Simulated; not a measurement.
Relaxation of CH$_{5}$AlF$_{2}$ (9 atoms, charge 0, multiplicity 1), to a largest force component of 0.03 eV/Å in at most 50 steps.

Level of theory: RKS PBE/6-31G* in the program.

```xyz
9
Properties=species:S:1:pos:R:3
Al -0.011 0.237 0.016
F 0.054 0.294 1.698
F 1.460 0.417 -0.751
C -1.688 0.069 -0.956
H -2.257 -0.794 -0.570
H -2.334 0.959 -0.858
H -1.505 -0.092 -2.031
H 0.044 -2.372 0.922
H 0.049 -1.803 1.351
```

Question: Where does it end, and by what steps?

Answer: The forces met the threshold. After 9 steps the energy has fallen by 0.067 eV; H8 moved furthest, 0.28 Å.

```csv
step,energy less start (eV),largest force component (eV/Å),accepted
0,0.0000,1.371,yes
1,-0.0582,0.390,yes
2,-0.0573,0.349,no
3,-0.0622,0.296,yes
4,-0.0638,0.168,yes
5,-0.0648,0.114,yes
6,-0.0658,0.066,yes
7,-0.0664,0.116,yes
8,-0.0670,0.064,yes
9,-0.0673,0.019,yes
```

```xyz
9
Properties=species:S:1:pos:R:3
Al -0.035 0.263 0.082
F -0.036 0.556 1.728
F 1.462 0.281 -0.656
C -1.687 0.047 -0.924
H -2.329 -0.724 -0.464
H -2.265 0.988 -0.934
H -1.493 -0.241 -1.971
H 0.117 -2.322 0.657
H 0.079 -1.931 1.302
```

Whether the end is a true minimum wasn't checked by a vibrational analysis.

Time of the run: 24 s on 1 thread of Arm Neoverse V1, on a shared host, peak memory 0.14 GiB.
